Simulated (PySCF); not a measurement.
Si(F)2(vinyl)(OH) (C₂H₄F₂OSi), SMILES C=C[Si](O)(F)F. Atoms are numbered in the order given.

```xyz
10

C     -0.0566     2.4339     0.0000
C      0.7229     1.3436     0.0000
Si     0.0242    -0.3536     0.0000
O     -1.6135    -0.2602     0.0000
F      0.5375    -1.2126    -1.2727
F      0.5375    -1.2126     1.2727
H     -1.1485     2.3552     0.0000
H      0.3626     3.4460     0.0000
H      1.8130     1.4666     0.0000
H     -2.1303    -1.0741     0.0000
```
Charge 0, spin multiplicity 1.

Geometry optimised at B3LYP-D3(BJ)/def2-SVP. The structure was generated by enumeration, and PubChem lists no compound with its InChIKey, so it may never have been made. One conformer was computed; it need not be the lowest.

These are ωB97X/def2-TZVP run with PySCF values and carry that method's errors.

ESP charges are fitted to the potential on shells at 1.4 to 2.0 van der Waals radii. Atomic charges (e):

```csv
atom,ESP fit,Löwdin,Mulliken,meta-Löwdin
C1,-0.31,-0.17,-0.24,-0.18
C2,-0.31,-0.28,-0.30,-0.41
Si3,0.96,-0.07,0.94,1.60
O4,-0.71,-0.09,-0.54,-0.75
F5,-0.32,0.01,-0.32,-0.50
F6,-0.32,0.01,-0.32,-0.50
H7,0.20,0.13,0.15,0.13
H8,0.18,0.12,0.14,0.12
H9,0.18,0.15,0.14,0.13
H10,0.46,0.19,0.35,0.36
```

Computed Mayer and Wiberg (Löwdin basis) orders of the bonds:
```json
[
 {"bond": "C1–C2", "Mayer": "1.89", "Wiberg": "2.20"},
 {"bond": "C2–Si3", "Mayer": "1.01", "Wiberg": "1.08"},
 {"bond": "Si3–O4", "Mayer": "1.21", "Wiberg": "1.68"},
 {"bond": "Si3–F5", "Mayer": "1.10", "Wiberg": "1.67"},
 {"bond": "Si3–F6", "Mayer": "1.10", "Wiberg": "1.67"},
 {"bond": "C1–H7", "Mayer": "0.96", "Wiberg": "0.89"},
 {"bond": "C1–H8", "Mayer": "0.97", "Wiberg": "0.89"},
 {"bond": "C2–H9", "Mayer": "0.94", "Wiberg": "0.84"},
 {"bond": "O4–H10", "Mayer": "0.87", "Wiberg": "1.01"}
]
```
